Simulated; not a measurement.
Input (CCSDT(Q)/def2-SVP):

Input:
```yaml
crystal:
  periodic: [false, false, false]
  atoms:
    - {symbol: Al, position_ang: [-0.15441812, -0.95082095, -1.30750696]}
    - {symbol: F, position_ang: [-1.72928542, -1.31704600, -1.62570945]}
    - {symbol: H, position_ang: [0.96049664, -1.51965393, -2.23744027]}
    - {symbol: I, position_ang: [0.31340581, 0.48554227, 0.63898898]}
basis:
  gaussian:
    orbitals: def2-SVP
magnetization: {spin_polarized: false}
correlation: {method: ccsdt_q, electrons: outside_noble_gas}
```

Output:

```
Functional definition: HF
integrals: 0.06 GiB planned
1194 factors; integrals over basis functions are off by at most 1.5e-7 eV
mean field: 0.27 GiB planned
mean field evaluation 1: about -17374.4559 eV, gradient 2.9e1 eV
mean field evaluation 2: about -17374.4855 eV, gradient 2.9e1 eV
mean field evaluation 4: about -17376.2933 eV, gradient 1.5e0 eV
mean field evaluation 8: about -17376.3104 eV, gradient 5.6e-5 eV
mean field evaluation 16: about -17376.2417 eV, gradient 1.4e0 eV
mean field -17376.31041856 eV, -638.5676297957 hartree, gradient 2.0e-6 eV, S^2 0.000000; 0 other end points of the search recorded, 0 dependent functions left out
15 core orbitals not correlated
reference -17376.31041856 eV, -638.5676297957 hartree; 9, 9 occupied and 39, 39 virtual orbitals, 1194 factors
second order -9.31902224 eV of doubles, -0.00000000 eV of singles
coupled cluster: 0.58 GiB planned
cycle   1  -9.58117556 eV  change   -2.6e-1 eV  update   8.6e-2
cycle   2  -9.87021557 eV  change   -2.9e-1 eV  update   4.2e-2
cycle   3  -10.03582832 eV  change   -1.7e-1 eV  update   2.0e-2
cycle   4  -10.03567357 eV  change    1.5e-4 eV  update   6.8e-3
cycle   5  -10.02632668 eV  change    9.3e-3 eV  update   3.5e-3
cycle   6  -10.02783733 eV  change   -1.5e-3 eV  update   1.1e-3
cycle   7  -10.02854067 eV  change   -7.0e-4 eV  update   4.7e-4
cycle   8  -10.02835160 eV  change    1.9e-4 eV  update   1.7e-4
cycle   9  -10.02825513 eV  change    9.6e-5 eV  update   6.5e-5
cycle  10  -10.02829243 eV  change   -3.7e-5 eV  update   2.5e-5
cycle  11  -10.02827516 eV  change    1.7e-5 eV  update   1.1e-5
cycle  12  -10.02827743 eV  change   -2.3e-6 eV  update   5.8e-6
cycle  13  -10.02827708 eV  change    3.6e-7 eV  update   1.7e-6
perturbative correction -0.02063201 eV, -0.0007582126 hartree
Total energy: -17386.35932765 eV, -638.9369203935 hartree
```
